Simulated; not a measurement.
Geometry optimisation, DFT PBE, scalar-relativistic, plane waves, PAW.

input.yaml

```yaml
crystal:
  lattice:
    - [4.58, 0.0, 0.0]
    - [3.435, 5.949595, 0.0]
    - [0.0, 0.0, 16.382645]
  atoms:
    - { symbol: Be, position: [-0.1666667, 0.2222222, 0.0610402] }
    - { symbol: Be, position: [0.3333333, 0.2222222, 0.0610402] }
    - { symbol: Be, position: [-0.1666667, 0.5555556, 0.0610402] }
    - { symbol: Be, position: [0.3333333, 0.5555556, 0.0610402] }
    - { symbol: Be, position: [-0.1666667, 0.8888889, 0.0610402] }
    - { symbol: Be, position: [0.3333333, 0.8888889, 0.0610402] }
    - { symbol: Be, position: [0.0, 0.0, 0.1705595] }
    - { symbol: Be, position: [0.5, 0.0, 0.1705595] }
    - { symbol: Be, position: [0.0, 0.3333333, 0.1705595] }
    - { symbol: Be, position: [0.5, 0.3333333, 0.1705595] }
    - { symbol: Be, position: [0.0, 0.6666667, 0.1705595] }
    - { symbol: Be, position: [0.5, 0.6666667, 0.1705595] }
    - { symbol: Be, position: [-0.1666667, 0.2222222, 0.2800787] }
    - { symbol: Be, position: [0.3333333, 0.2222222, 0.2800787] }
    - { symbol: Be, position: [-0.1666667, 0.5555556, 0.2800787] }
    - { symbol: Be, position: [0.3333333, 0.5555556, 0.2800787] }
    - { symbol: Be, position: [-0.1666667, 0.8888889, 0.2800787] }
    - { symbol: Be, position: [0.3333333, 0.8888889, 0.2800787] }
    - { symbol: Be, position: [0.0, 0.0, 0.389598] }
    - { symbol: Be, position: [0.5, 0.0, 0.389598] }
    - { symbol: Be, position: [0.0, 0.3333333, 0.389598] }
    - { symbol: Be, position: [0.5, 0.3333333, 0.389598] }
    - { symbol: Be, position: [0.0, 0.6666667, 0.389598] }
    - { symbol: Be, position: [0.5, 0.6666667, 0.389598] }
    - { symbol: "N", position: [0.7597122, 0.6722657, 0.4695606] }
    - { symbol: H, position: [0.6412362, 0.5932558, 0.4927559] }
    - { symbol: H, position: [0.9958158, 0.5938732, 0.4927559] }
    - { symbol: H, position: [0.6420847, 0.8296682, 0.4927559] }
basis:
  ecutwfc: 420.0
kpoints:
  mp_grid: { grid: [4, 3, 1] }
hamiltonian:
  xc: pbe
scf:
  occupations: { method: gaussian, width: 0.1 }
  lower_state_search: "off"
relax:
  f_tol: 0.03
  max_steps: 60
  adjacent_minimum: "off"
  constraints: [{ sites: [0, 1, 2, 3, 4, 5] }]
```

Run as:

```bash
$ dft run input.yaml --threads 1 --pin off --max-ram 3072MiB --backend cpu --events-out ev --progress --plain --runs-dir out
```

Question: Where does it end, and by what steps?

Answer: It converged. Limits of this set-up: coarse k mesh, thin slab, slab without dipole correction, no dispersion correction for a molecule that may bind weakly. After 13 steps the energy has fallen by 2.151 eV; H28 moved furthest, 1.48 Å. Parted: Be24–N25.

| step | energy less start (eV) | largest force component (eV/Å) | accepted |
| --- | --- | --- | --- |
| 0 | 0.0000 | 2.536 | yes |
| 1 | -0.8933 | 2.142 | yes |
| 2 | -1.2626 | 1.236 | yes |
| 3 | -1.4668 | 0.686 | yes |
| 4 | -1.6428 | 0.592 | yes |
| 5 | -1.8127 | 0.514 | yes |
| 6 | -1.9876 | 0.420 | yes |
| 7 | -2.0759 | 0.229 | yes |
| 8 | -2.1144 | 0.211 | yes |
| 9 | -2.1374 | 0.069 | yes |
| 10 | -2.1469 | 0.166 | yes |
| 11 | -2.1501 | 0.087 | yes |
| 12 | -2.1509 | 0.041 | yes |
| 13 | -2.1510 | 0.008 | yes |

```xyz
28
Lattice="4.5800 0.0000 0.0000 3.4350 5.9496 0.0000 0.0000 0.0000 16.3826" Properties=species:S:1:pos:R:3
Be 0.000 1.322 1.000
Be 2.290 1.322 1.000
Be 1.145 3.305 1.000
Be 3.435 3.305 1.000
Be 2.290 5.289 1.000
Be 4.580 5.289 1.000
Be -0.002 -0.022 2.825
Be 2.290 -0.015 2.826
Be 1.144 1.977 2.825
Be 3.444 1.974 2.819
Be 2.294 3.957 2.872
Be 4.578 3.954 2.804
Be 0.009 1.324 4.615
Be 2.298 1.337 4.606
Be 1.139 3.311 4.656
Be 3.446 3.301 4.653
Be 2.298 5.307 4.679
Be 4.582 5.295 4.598
Be 0.036 0.013 6.428
Be 2.264 0.023 6.433
Be 1.137 1.968 6.413
Be 3.458 1.940 6.414
Be 2.291 3.965 6.863
Be 4.587 3.993 6.375
N 6.872 3.953 8.684
H 6.029 3.494 9.040
H 7.684 3.442 9.039
H 6.902 4.907 9.056
```

Whether the end is a true minimum wasn't checked by a vibrational analysis.

Time of the run: 2.8 min on 1 thread of Arm Neoverse V1 (shared host), peak memory 0.59 GiB.
